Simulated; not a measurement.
Values are calculated unless marked as measured or tabulated.
Db4+, 101 electrons, occupied as [Xe] 4f14 5d10 5f14 6s1.5 6p6 6d1 7s0.5 (fractional occupations, a model configuration).

Code: a radial shooting solver on a logarithmic mesh with Libxc functionals. Model: Dirac Kohn-Sham, exchange-only PBE, spin-unpolarised, spherical densities, finite nucleus; open shells fill j = l - 1/2 first; Fermi nuclear charge, rms radius 5.96 fm (estimated from 0.836 A^(1/3) + 0.57 fm).

Energy parts (eV):
part                   energy
total             -1080511.12
kinetic            1445349.77
electron-nucleus  -2898737.77
Hartree             389451.46
exchange            -16574.58

Orbitals (lengths in bohr, moments of r in powers of bohr; <r^-3> diverges for s and p1/2; r(max) is where P^2 peaks; r(90%) holds 90 % of the orbital's charge):
| orbital | occ. | eigenvalue (eV) | <r^-3> | r(max) | <1/r> | r(90%) | small-component weight |
|---|---|---|---|---|---|---|---|
| 1s1/2 | 2 | -161119.3 | - | 0.006218 | 159.1 | 0.0208 | 1.75e-01 |
| 2s1/2 | 2 | -31778.38 | - | 0.03911 | 41.68 | 0.0729 | 4.24e-02 |
| 2p1/2 | 2 | -30858.14 | - | 0.02654 | 41.91 | 0.0621 | 4.28e-02 |
| 2p3/2 | 4 | -23286.39 | 57770 | 0.03734 | 26.61 | 0.0783 | 3.38e-02 |
| 3s1/2 | 2 | -8379.156 | - | 0.1116 | 14.85 | 0.177 | 1.48e-02 |
| 3p1/2 | 2 | -7940.722 | - | 0.1021 | 14.82 | 0.169 | 1.49e-02 |
| 3p3/2 | 4 | -6137.291 | 15220 | 0.1232 | 10.75 | 0.199 | 1.22e-02 |
| 3d3/2 | 4 | -5449.797 | 2744 | 0.09369 | 10.65 | 0.177 | 1.21e-02 |
| 3d5/2 | 6 | -5117.841 | 1929 | 0.09903 | 9.961 | 0.185 | 1.15e-02 |
| 4s1/2 | 2 | -2326.701 | - | 0.2470 | 6.357 | 0.368 | 5.65e-03 |
| 4p1/2 | 2 | -2117.778 | - | 0.2417 | 6.263 | 0.367 | 5.57e-03 |
| 4p3/2 | 4 | -1617.644 | 4315 | 0.2809 | 4.872 | 0.423 | 4.54e-03 |
| 4d3/2 | 4 | -1290.077 | 751.3 | 0.2671 | 4.703 | 0.423 | 4.32e-03 |
| 4d5/2 | 6 | -1204.169 | 510.9 | 0.2777 | 4.459 | 0.438 | 4.09e-03 |
| 4f5/2 | 6 | -772.7112 | 135.6 | 0.2295 | 4.233 | 0.425 | 3.74e-03 |
| 4f7/2 | 8 | -748.1779 | 124.3 | 0.2340 | 4.141 | 0.433 | 3.65e-03 |
| 5s1/2 | 2 | -588.7508 | - | 0.4976 | 2.911 | 0.727 | 2.04e-03 |
| 5p1/2 | 2 | -499.3257 | - | 0.5050 | 2.803 | 0.750 | 1.93e-03 |
| 5p3/2 | 4 | -364.0838 | 1158 | 0.5815 | 2.264 | 0.868 | 1.53e-03 |
| 5d3/2 | 4 | -233.5298 | 176.6 | 0.6089 | 2.049 | 0.955 | 1.30e-03 |
| 5d5/2 | 6 | -213.8162 | 117.4 | 0.6319 | 1.948 | 0.995 | 1.21e-03 |
| 5f5/2 | 6 | -66.2213 | 19.58 | 0.7151 | 1.497 | 1.36 | 7.56e-04 |
| 5f7/2 | 8 | -62.8340 | 17.48 | 0.7300 | 1.455 | 1.40 | 7.21e-04 |
| 6s1/2 | 1.5 | -124.1261 | - | 1.023 | 1.237 | 1.56 | 5.30e-04 |
| 6p1/2 | 2 | -95.3544 | - | 1.092 | 1.121 | 1.72 | 4.44e-04 |
| 6p3/2 | 4 | -71.6141 | 191.0 | 1.295 | 0.8986 | 2.06 | 3.10e-04 |
| 6d3/2 | 1 | -39.6882 | 17.74 | 1.621 | 0.6683 | 2.79 | 1.72e-04 |
| 6d5/2 | 0 | -37.7512 | 11.47 | 1.702 | 0.6343 | 2.92 | 1.56e-04 |
| 6f5/2 | 0 | -17.1023 | 0.7216 | 3.228 | 0.3334 | 5.26 | 4.49e-05 |
| 6f7/2 | 0 | -16.9769 | 0.6897 | 3.269 | 0.3305 | 5.31 | 4.50e-05 |
| 7s1/2 | 0.5 | -38.0743 | - | 2.328 | 0.5094 | 3.54 | 1.10e-04 |
| 7p1/2 | 0 | -30.9239 | - | 2.631 | 0.4482 | 4.01 | 8.77e-05 |
| 7p3/2 | 0 | -26.6974 | 37.27 | 3.067 | 0.3891 | 4.55 | 7.13e-05 |
| 7d3/2 | 0 | -18.1041 | 4.515 | 4.026 | 0.3102 | 5.89 | 5.07e-05 |
| 7d5/2 | 0 | -17.5937 | 3.124 | 4.152 | 0.3026 | 6.05 | 4.90e-05 |

The highest occupied level is 7s1/2 at -38.074 eV. The electron density at the nucleus is 1.878e+07 e/bohr^3. Summed over all electrons, <r^2> = 46.74 bohr^2, which gives a Langevin (diamagnetic) susceptibility term of -37 x 10^-6 cm^3/mol. The density falls to 0.001 e/bohr^3 at r = 3.53 bohr.

Time and hardware: the calculation behind this took 0.23 s (wall time) on one thread (processor not recorded).
